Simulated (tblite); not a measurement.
Input of a run (GFN2-xTB geometry optimisation, gas phase (tblite 0.8.0)), started from a force field or distance geometry:
```
{"job": {"kind": "relax", "xc": "GFN2-xTB", "basis": "xTB"}, "charge": 0, "multiplicity": 1}
C      0.400600    -0.149200     2.608500
C      0.515900    -0.554700     1.331400
Si    -0.339000     0.164800    -0.124900
O     -1.209100     1.544700     0.317000
C     -1.455700    -1.106300    -0.974200
O     -2.627800    -0.796700    -1.176000
Si     1.232500     0.670300    -1.800800
F      1.960000    -0.692700    -2.240400
H      0.946300    -0.636100     3.412000
H     -0.258500     0.681700     2.894100
H      1.177100    -1.392000     1.106800
H     -2.170000     1.466600     0.159500
H     -1.012600    -2.068100    -1.256600
H      0.571000     1.259700    -2.991000
H      2.264900     1.615900    -1.287500
```

Output (eV, eV/Å):
```
step      E/eV     max force
  0    -716.34420    2.033
  1    -716.48048    1.615
  2    -716.54266    0.731
  3    -716.56740    0.529
  4    -716.58850    0.455
  5    -716.59469    0.303
  6    -716.60463    0.340
  7    -716.61921    0.413
  8    -716.62522    0.199
  9    -716.62794    0.146
 10    -716.62924    0.100
 11    -716.63041    0.102
 12    -716.63194    0.135
 13    -716.63399    0.154
 14    -716.63610    0.137
 15    -716.63774    0.103
 16    -716.63883    0.084
 17    -716.63978    0.077
 18    -716.64089    0.096
 19    -716.64196    0.103
 20    -716.64279    0.076
 21    -716.64341    0.054
 22    -716.64408    0.069
 23    -716.64508    0.100
 24    -716.64660    0.128
 25    -716.64851    0.120
 26    -716.65041    0.103
 27    -716.65207    0.095
 28    -716.65354    0.102
 29    -716.65482    0.097
 30    -716.65570    0.071
 31    -716.65618    0.052
 32    -716.65648    0.047
 33    -716.65679    0.054
 34    -716.65716    0.060
 35    -716.65755    0.059
 36    -716.65789    0.043
 37    -716.65817    0.052
 38    -716.65846    0.056
 39    -716.65882    0.077
 40    -716.65921    0.071
 41    -716.65955    0.041
 42    -716.65981    0.037
 43    -716.66010    0.052
 44    -716.66047    0.066
 45    -716.66086    0.052
 46    -716.66108    0.026
 47    -716.66116    0.023
 48    -716.66121    0.021
 49    -716.66129    0.030
 50    -716.66139    0.038
 51    -716.66150    0.028
 52    -716.66159    0.026
 53    -716.66166    0.023
 54    -716.66174    0.030
 55    -716.66182    0.030
 56    -716.66188    0.017
 57    -716.66191    0.014
 58    -716.66193    0.013
 59    -716.66197    0.024
 60    -716.66204    0.029
 61    -716.66214    0.026
 62    -716.66222    0.022
 63    -716.66229    0.023
 64    -716.66235    0.026
 65    -716.66242    0.023
 66    -716.66250    0.025
 67    -716.66257    0.020
 68    -716.66263    0.018
 69    -716.66268    0.016
 70    -716.66272    0.010
 71    -716.66274    0.014
 72    -716.66275    0.008
```

Q: Summarise the run.

A: The energy falls by 7.3 kcal/mol over 72 L-BFGS steps, the largest force on an atom goes from 2.03 to 0.008 eV/Å, and the atoms move by 0.195 Å rms after alignment. The bond that changes most is Si3–O4 (oxygen-bound silicon to silanol oxygen), which shortens by 0.062 Å. Bonds longer at the end by more than 0.005 Å: 4 of 14; shorter: 10. Among the angles that change most is C5–Si3–Si7, from 102.6° to 115.3°. Among the dihedrals that turn most is C2–Si3–O4–H12, from -119° to -88°. The energy never rose by more than 1e-5 eV on the way. The first step brought 43 % of the lowering.

Q: What are the final bond lengths?

A: C1=C2 1.325 Å, C2–Si3 1.895 Å, Si3–O4 1.628 Å, Si3–C5 1.929 Å, C5=O6 1.209 Å, Si3–Si7 2.301 Å, Si7–F8 1.618 Å, C1–H9 1.079 Å, C1–H10 1.078 Å, C2–H11 1.084 Å, O4–H12 0.956 Å, C5–H13 1.109 Å, Si7–H14 1.461 Å, Si7–H15 1.460 Å. Numbering counts from 1 in the input's order; the species is `C=C[Si@](O)(C=O)[SiH2]F`.

The run took 0.86 s of wall time on an Arm Neoverse N1 with one thread, no GPU, shared host with 64 logical CPUs at a one-minute load of 31.

Its GFN2-xTB frequencies are all real (lowest 21 cm⁻¹). The numbers are those of one conformer. 3 starts were optimised and ended at 0.00, 0.02 and 1.84 kcal/mol (GFN2-xTB); the lowest of these is shown.

These are computed values.
